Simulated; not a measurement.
All-electron atom: the thorium ion Th4+ in [Hg] 6p5 6d1 (not the ground configuration). Calculated with a radial shooting solver on a logarithmic mesh with Libxc functionals: Dirac Kohn-Sham, LDA (Slater exchange, Perdew-Wang correlation), spin-unpolarised, spherical densities, finite nucleus; open shells are shared between the two j in proportion to 2j + 1; Fermi nuclear charge, rms radius 5.7848 fm.

Radial electron density D(r) = 4 pi r^2 rho(r):

```
   r/bohr * D(r) (the largest magnitude, 173, reaches the edge; | marks zero)
 0.001191 |       *
 0.001602 |           *
 0.002171 |                *
 0.002942 |                      *
 0.003987 |                              *
 0.005404 |                                     *
 0.007324 |                                          *
 0.009847 |                                           *
  0.01334 |                                        *
  0.01809 |                                      *
  0.02451 |                                         *
  0.03322 |                                                 *
  0.04502 |                                                      *
  0.06102 |                                               *
  0.08203 |                                            *
   0.1112 |                                                   *
   0.1507 |                                              *
   0.2042 |                                *
   0.2768 |                                    *
   0.3751 |                              *
   0.5043 |               *
   0.6834 |           *
   0.9262 |       *
    1.255 |   *
    1.701 | *
    2.306 |*
      3.1 *
    4.201 *
    5.694 *
```

D(r) has 4 maxima, at r = 0.00924, 0.0436, 0.121, 0.302 bohr, and minima at 0.0187, 0.0769, 0.216 bohr, inside which lie 2.06, 10.96, 30.14 electrons.

The run behind this took 0.19 s of wall time on one thread (processor not recorded).
